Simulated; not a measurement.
Polarisability of neutral bohrium, [Rn] 5f14 6d5 7s2, at imaginary frequency. Method: scalar-relativistic Kohn-Sham, LDA (Slater exchange, Perdew-Wang correlation), spin-polarised, spherical densities, finite nucleus; open shells are filled with parallel spins first (spin-orbit coupling, left out, can overturn this in heavy ions); Fermi nuclear charge, rms radius 5.97 fm (estimated from 0.836 A^(1/3) + 0.57 fm); computed with a radial shooting solver on a logarithmic mesh with Libxc functionals. Response by self-consistent Sternheimer equations with the Hartree and adiabatic LDA kernel, the relativistic mass of each level held fixed and spin-orbit coupling left out.

| w (hartree) | alpha1(iw) (bohr^3) |
|---|---|
| 0.00266 | 51.92 |
| 0.0143 | 51.77 |
| 0.0360 | 50.92 |
| 0.0697 | 48.44 |
| 0.118 | 43.49 |
| 0.186 | 36.22 |
| 0.280 | 27.93 |
| 0.413 | 20.13 |
| 0.605 | 13.70 |
| 0.892 | 8.827 |
| 1.35 | 5.361 |
| 2.12 | 3.010 |
| 3.59 | 1.493 |
| 6.94 | 0.5827 |
| 17.5 | 0.1319 |

Static values: alpha1 = 51.93 bohr^3 (7.695 angstrom^3; uncoupled 108.3). C6 = 663.9, triple-dipole C9 = 23500 atomic units. One-pole (London) frequency 4 C6 / (3 alpha1^2) = 0.328 hartree, against 0.199 for minus the highest occupied eigenvalue. Recommended static value: 38 bohr^3 (Schwerdtfeger and Nagle, 2023 table).

The calculation behind this needed 3.1 s of wall time on one thread (processor not recorded).
